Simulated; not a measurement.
A nudged elastic band was laid between two geometries of CH3 + H4O3Si (12 atoms, charge 0, multiplicity 2).

Method: UKS BHLYP-D4/def2-SVP.

```
movable images  : 9
climbing image  : yes
spring          : 5.0 eV/Å²
optimiser       : quadratic models (default)
start path      : through a guess of the saddle point
force threshold : 0.05 eV/Å
iteration limit : 60
end points      : relaxed
```

Initial state:

```xyz
12
Properties=species:S:1:pos:R:3
Si 0.554 0.094 -0.078
H 1.775 0.655 0.510
O 0.669 -0.145 -1.697
H 0.786 -1.042 -1.998
O -0.613 1.215 0.217
H -1.410 1.171 -0.306
O 0.197 -1.383 0.550
H 0.020 -1.437 1.489
C -0.751 -0.219 3.394
H -1.487 -0.956 3.697
H 0.172 -0.126 3.955
H -1.004 0.524 2.645
```

Final state:

```xyz
12
Properties=species:S:1:pos:R:3
Si -0.122 -0.349 -0.485
H -0.080 0.089 2.649
O 1.415 -0.548 -1.041
H 2.027 0.178 -0.944
O -0.787 0.950 -1.250
H -1.708 1.142 -1.090
O -0.995 -1.687 -0.884
H -0.681 -2.535 -0.580
C -0.048 0.240 3.730
H -0.413 -0.657 4.234
H 0.979 0.439 4.040
H -0.680 1.089 3.998
```

Problem. What changes between the two ends?

Solution. Bonds broken: Si1–H2. Bonds formed: H2–C9. CH3 + H4O3Si becomes CH4 + H3O3Si.

Problem. Give the energies along the band, and the barrier.

Solution. The forces met the threshold. The highest image is number 5 of 0 to 10, 15.7 kcal/mol above the first end and 19.5 kcal/mol above the last; the last end lies 3.9 kcal/mol below the first. The profile has 2 maxima (images 5, 8) with wells between them (image 7): this band takes more than one step, which may be the mechanism or a detour left from its start path. A vibrational analysis at the climbing image gives one clearly imaginary mode, 1522i cm⁻¹: a first-order saddle point.

```csv
image,path coordinate (Å),energy (kcal/mol),Si1–H2 (Å),H2–C9 (Å)
0,0.00,0.0,1.47,3.93
1,1.29,0.6,1.47,3.28
2,2.57,2.4,1.46,3.07
3,3.86,3.7,1.46,2.93
4,5.14,4.3,1.46,2.62
5,6.43,15.7,1.66,1.47
6,7.46,-2.2,2.53,1.09
7,8.50,-3.8,3.12,1.09
8,9.53,-2.7,3.09,1.09
9,10.57,-2.8,3.18,1.09
10,11.60,-3.9,3.17,1.09
```

Problem. What is the geometry of the highest image?

Solution. 
```xyz
12
Properties=species:S:1:pos:R:3
Si -0.114 -0.191 0.157
H -0.028 -0.093 1.807
O 1.318 0.059 -0.617
H 1.777 -0.714 -0.933
O -1.140 1.024 -0.265
H -1.088 1.350 -1.161
O -0.608 -1.677 -0.379
H -1.410 -2.050 -0.023
C 0.040 0.131 3.260
H -0.187 -0.845 3.685
H 1.063 0.465 3.416
H -0.717 0.891 3.433
```

Time of the run: 6.5 min on 4 threads of AMD EPYC 9R45 96-Core Processor (Zen 5) (shared host), peak memory 0.34 GiB.
